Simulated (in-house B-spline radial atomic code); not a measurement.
Radial electron density of Re8+, [Kr] 4d10 4f14 5s2 (5p1/2)2 (5p3/2)3. Level of theory: Dirac-Hartree-Fock, average of the jj configuration, Fermi nucleus of rms radius 5.3698 fm; calculated with a B-spline radial code for spherical atoms.

Columns: r (bohr), 4πr²n(r) (electrons per bohr), bar.

```
0.000605    3.796 #
0.000742    5.244 ##
0.000911     7.22 ##
 0.00112    9.899 ###
 0.00137    13.37 ####
 0.00168    17.97 ######
 0.00207    24.04 ########
 0.00254    31.56 ##########
 0.00311    40.67 #############
 0.00382    51.59 ################
 0.00469    63.86 ####################
 0.00575     76.7 #########################
 0.00706    89.08 ############################
 0.00866    99.24 ################################
  0.0106    105.5 ##################################
   0.013    106.7 ##################################
   0.016    103.1 #################################
  0.0196     97.4 ###############################
  0.0241    94.35 ##############################
  0.0296    99.03 ################################
  0.0363    112.5 ####################################
  0.0446    129.1 #########################################
  0.0547    137.6 ############################################
  0.0671    130.7 ##########################################
  0.0824    114.4 #####################################
   0.101    106.4 ##################################
   0.124    115.9 #####################################
   0.152    126.7 #########################################
   0.187    114.4 #####################################
   0.229     83.9 ###########################
   0.281    65.92 #####################
   0.345    72.51 #######################
   0.424    78.56 #########################
    0.52    64.51 #####################
   0.638    41.22 #############
   0.783    24.71 ########
   0.961    16.09 #####
    1.18    9.825 ###
    1.45    4.472 #
    1.78    1.328 
    2.18   0.2364 
    2.68  0.02126 
    3.28 0.000931 
    4.03 1.475e-05
```

On this grid the curve has 4 maxima, near 0.013, 0.0547, 0.152, 0.424 bohr.

The 4f7/2 radial function P(r) = rR(r), positive near the nucleus, with its small component Q(r) (sign convention: Q ≈ (P' + κP/r)/2c):

```
r (bohr)         P           Q
  0.0241  0.002111  -0.0001337
  0.0363   0.00872  -0.0005344
  0.0547   0.03289   -0.001926
  0.0824    0.1091   -0.006012
   0.124    0.3035    -0.01548
   0.187    0.6768    -0.03115
   0.281     1.132    -0.04587
   0.424     1.354    -0.04674
   0.638     1.113    -0.03151
   0.961     0.608    -0.01393
    1.45    0.1972   -0.003743
    2.18    0.0298  -0.0004945
```

A run of the calculation behind this took 1.1 s of wall time on one thread (processor not recorded).
